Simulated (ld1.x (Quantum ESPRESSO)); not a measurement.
**Scattering properties, TM potential for arsenic (As)**

As (Z = 33), norm-conserving Troullier–Martins (Kleinman–Bylander form), made with ld1.x (Quantum ESPRESSO) 7.5 (PBE, fully relativistic). Core [Ar], reference 3d10 4s2 4p1 (charge +2). Waves: 4s (bound): rc 1.50 bohr; 4p (bound): rc 1.50 bohr; 4f channel at -0.1 Ry: rc 1.35 bohr; 3d (bound): rc 0.60 bohr. Local part: the d channel. Core correction: none.

Open shells are filled in proportion to 2j + 1 (rel_dist='average').

The phase is arctan(r·u′/u) with u = r·R(r), unwrapped; energies in Ry, scanned from -7 to 5 Ry. A pole is an energy at which the radial function vanishes at the test radius. The pseudo phase is shifted by a multiple of π to meet the all-electron one at the reference energy, and phase errors are pseudo minus all-electron; the curves can meet again beyond the range given. Levels narrower than the energy grid can be missing from the lists of poles.

For each channel, where are the poles, and over which energies does the pseudopotential scatter like the atom?

| channel | radius (bohr) | reference energy (Ry) | poles, all-electron | poles, pseudo | unbroken range about the reference energy with phases within 0.05 rad | phase error 1 Ry above the reference energy (rad) |
| --- | --- | --- | --- | --- | --- | --- |
| s | 1.64 | -2.46 | 3.18 | 3.75 | the whole range | +0.035 |
| p1/2 | 1.64 | -1.69 | 4.96 | 3.31 | below 1.6 | -0.018 |
| p3/2 | 1.64 | -1.66 | none | 3.27 | below 0.8 | -0.021 |
| d3/2 | 1.64 | -4.58 | -4.35 | -4.32 | not even at the reference energy | +0.005 |
| d5/2 | 1.64 | -4.53 | -4.29 | -4.32 | not even at the reference energy | -0.003 |
| f5/2 | 1.64 | -0.10 | none | none | the whole range | +0.000 |
| f7/2 | 1.64 | -0.10 | none | none | the whole range | +0.000 |

A Bessel basis up to 400 Ry misses an occupied level by 0.03 Ry, so cutoffs were not judged. Note: ghost states, extra bound levels that the all-electron valence spectrum of the same l lacks: s at -1154.6 eV, p1/2 at -479.3 eV, p3/2 at -477.0 eV, s at -31.9 eV (other channels not judged). The potential misses its own reference levels by up to 0.4 eV.

Phases in the f5/2 channel:

```json
{"E (Ry)": "-7.00", "all-electron": "1.359", "pseudo": "1.359"}
{"E (Ry)": "-6.48", "all-electron": "1.352", "pseudo": "1.352"}
{"E (Ry)": "-5.96", "all-electron": "1.344", "pseudo": "1.344"}
{"E (Ry)": "-5.44", "all-electron": "1.336", "pseudo": "1.336"}
{"E (Ry)": "-4.92", "all-electron": "1.327", "pseudo": "1.327"}
{"E (Ry)": "-4.40", "all-electron": "1.317", "pseudo": "1.317"}
{"E (Ry)": "-3.88", "all-electron": "1.305", "pseudo": "1.305"}
{"E (Ry)": "-3.36", "all-electron": "1.292", "pseudo": "1.292"}
{"E (Ry)": "-2.84", "all-electron": "1.277", "pseudo": "1.277"}
{"E (Ry)": "-2.32", "all-electron": "1.260", "pseudo": "1.260"}
{"E (Ry)": "-1.80", "all-electron": "1.239", "pseudo": "1.239"}
{"E (Ry)": "-1.28", "all-electron": "1.215", "pseudo": "1.215"}
{"E (Ry)": "-0.76", "all-electron": "1.184", "pseudo": "1.184"}
{"E (Ry)": "-0.24", "all-electron": "1.147", "pseudo": "1.147"}
{"E (Ry)": "0.28", "all-electron": "1.098", "pseudo": "1.098"}
{"E (Ry)": "0.80", "all-electron": "1.032", "pseudo": "1.032"}
{"E (Ry)": "1.32", "all-electron": "0.941", "pseudo": "0.941"}
{"E (Ry)": "1.84", "all-electron": "0.807", "pseudo": "0.807"}
{"E (Ry)": "2.36", "all-electron": "0.598", "pseudo": "0.599"}
{"E (Ry)": "2.88", "all-electron": "0.271", "pseudo": "0.273"}
{"E (Ry)": "3.40", "all-electron": "-0.177", "pseudo": "-0.173"}
{"E (Ry)": "3.92", "all-electron": "-0.612", "pseudo": "-0.609"}
{"E (Ry)": "4.44", "all-electron": "-0.921", "pseudo": "-0.918"}
{"E (Ry)": "4.96", "all-electron": "-1.119", "pseudo": "-1.116"}
```

Cost: the calculation behind this took 3.3 s on one thread (processor not recorded).
